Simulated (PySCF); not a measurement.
# Static response to an electric field

C₄H₇FO₂Si.
Numbering: `[O:1]=[C:2]([OH:3])[C@:4]1([CH2:5][F:6])[CH2:7][SiH2:8]1` (hydrogens: H9 on O3; H10, H11 on C5; H12, H13 on C7; H14, H15 on Si8)

Cartesian coordinates in Å at the GFN2-xTB level; atoms count from 1:
```
atom  x, y, z in Å
O1     0.8456   -1.8092    1.1701
C2     1.0321   -0.7167    0.6762
O3     2.2774   -0.1879    0.5979
C4    -0.0038    0.0956    0.0702
C5     0.3427    1.5146   -0.2826
F6    -0.5546    2.0060   -1.2084
C7    -1.4335   -0.1774    0.5681
Si8   -1.1413   -0.9613   -1.1012
H9     2.9075   -0.8175    0.9811
H10    0.2819    2.1804    0.5872
H11    1.3364    1.5879   -0.7331
H12   -1.4801   -0.8002    1.4516
H13   -2.0438    0.7115    0.6519
H14   -0.7876   -2.3634   -1.1652
H15   -1.5835   -0.2545   -2.2856
```

Level: CAM-B3LYP/def2-SVPD (PySCF), static field, nuclei fixed, core orbitals frozen in the response. The polarisability tensor in these axes (au):

```
x   84.66  2.70 10.64
y    2.70 81.48  0.78
z   10.64  0.78 78.42
```

Question: Diagonalise the tensor; give its mean and Δα, where Δα² is half the sum of the squared differences of the eigenvalues.

Answer: Principal values 70.36, 80.98 and 93.22 au; mean 81.52 au = 12.08 Å³ = 13.44 × 10⁻⁴⁰ C²·m²/J; Δα = 19.81 au (24 % of the mean).

Question: What is the dipole moment, and where does it point?

Answer: (0.28, 0.22, -0.42) D, 0.55 D in size, pointing from the negative to the positive side. Measured along this direction, the outermost atoms are H12 at the negative end and H11 at the positive end.

Question: Find the Langevin capture rate constant for NO+ (29.998 u) meeting this molecule (134.020 u), k = 2.342 × 10⁻⁹ cm³/s × √(α in Å³ / reduced mass in u).

Answer: The reduced mass is 24.51 u, so k = 1.64 × 10⁻⁹ cm³/s. The formula leaves out the permanent dipole, which adds to the capture rate.

Question: How large is μ²/3kT at 273 K beside α?

Answer: In Gaussian units μ²/3kT = 2.67 Å³ against 12.08 Å³, a ratio of 0.22; the Debye molar polarisation (4π/3)N_A(α + μ²/3kT) is 37.2 cm³/mol, leaving out the vibrational part.

Question: Sum over states: ᾱ = Σ f/ω², ω in Eh. What share falls to these 8 lowest TDDFT singlets (eV, f)? 5.82, 0.0987; 5.96, 0.1489; 6.84, 0.0899; 6.92, 0.0091; 7.16, 0.0144; 7.40, 0.0133; 7.50, 0.0315; 7.55, 0.0361.

Answer: They add up to 8.10 au, 9.9 % of the 81.52 au; the largest single term is 3.10 au, from the state at 5.96 eV. Terms in order: 2.16, 3.10, 1.42, 0.14, 0.21, 0.18, 0.41, 0.47 au. Higher excitations give the rest. The strengths listed sum to 0.442.

Question: Give the principal axes and the span of the nuclei along them.

Answer: Largest value along (0.79, 0.22, 0.58), where the nuclei span 5.30 Å; middle along (-0.12, 0.97, -0.20), 4.36 Å; least along (-0.61, 0.09, 0.79), 3.21 Å. The response follows the extents in order.

Question: Refractivity n − 1 of an ideal gas of it at 500 K and 1 atm, from the electronic α?

Answer: N = p/kT = 1.4678 × 10¹⁹ cm⁻³, so n − 1 = 2π × N × 12.08 × 10⁻²⁴ cm³ = 1114 × 10⁻⁶ at long wavelengths, for an ideal gas.

Isolated species at its GFN2-xTB geometry (one conformer only).

The TDDFT CAM-B3LYP/def2-SVPD run behind this (15 atoms in its input) needed 63 s (wall time) on one thread of AMD EPYC 7R43, with a peak memory of 1 GiB. The host was shared, so the time is rough.
